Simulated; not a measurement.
Cartesian coordinates in Å:
```
B 0.197 0.664 1.474
C -0.478 -0.003 0.290
F -1.816 -0.311 0.384
C 0.299 -0.984 -0.576
C -0.045 0.342 -1.128
H 1.360 0.923 1.372
H -0.403 0.922 2.472
H -0.294 -1.831 -0.900
H 1.322 -1.204 -0.304
H 0.728 1.087 -1.257
H -0.871 0.395 -1.826
```

Total charge 0; spin multiplicity 1.

(1) List the B3LYP/def2-TZVPP orbital energies in eV. (An estimate is asked.)

Results:

(1) The calculation gave: Occupied: -671.24, -278.84, -277.51, -277.50, -183.65, -32.64, -23.86, -17.07, -17.03, -15.04, -13.92, -12.74, -12.19, -11.50, -10.74, -10.57, -9.48, -8.36, -8.08. Lowest empty: -1.69, 1.14, 1.52, 1.94, 2.19, 2.40, 2.86, 2.99.

B3LYP here is the variant with VWN-RPA as its local correlation; programs differ in this.
